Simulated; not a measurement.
Spin states of Mo(O)2Cl2, started from a rough parent molecule geometry. Each multiplicity (1, 3) was relaxed separately from this start (or a copy with other small noise):

```xyz
5

Mo     0.1520    -0.0341     0.0593
O      1.2943    -0.6001    -0.9761
O      0.5939     0.2147     1.5861
Cl    -0.5911     1.8440    -0.7042
Cl    -1.4492    -1.4245     0.0348
```

Charge 0. Energies are electronic, without zero-point terms. Runs at multiplicity 5 are not shown (unconverged, doubtful or too high), so this orders the listed states alone. The multiplicity alone is fixed; the spatial state is the one that the search reached.

### Question
Which multiplicity is lowest with r2SCAN/def2-TZVP with def2 ECPs (unrestricted), and by how much?

### Answer
Singlet < triplet. The singlet lies lowest; the triplet follows 74.5 kcal/mol above it.

| state | ΔE (kcal/mol) | <S²> | point group | bonding | Hessian |
|---|---|---|---|---|---|
| singlet | 0.0 | 0.00 | C2v | same bonds, tetrahedral | minimum |
| triplet | 74.5 | 2.01 | Cs | same bonds, four-coordinate with largest angles of 121° and 109° | minimum |

- singlet: distances Mo1–O2 1.678 Å, Mo1–O3 1.678 Å, Mo1–Cl4 2.247 Å, Mo1–Cl5 2.247 Å; angles at Mo1 107, 110, 110, 110, 110, 112°.
- triplet: distances Mo1–O2 1.681 Å, Mo1–O3 1.866 Å, Mo1–Cl4 2.258 Å, Mo1–Cl5 2.258 Å; angles at Mo1 101, 108, 108, 109, 109, 121°.

Spin–orbit coupling is left out, which matters for heavy atoms.
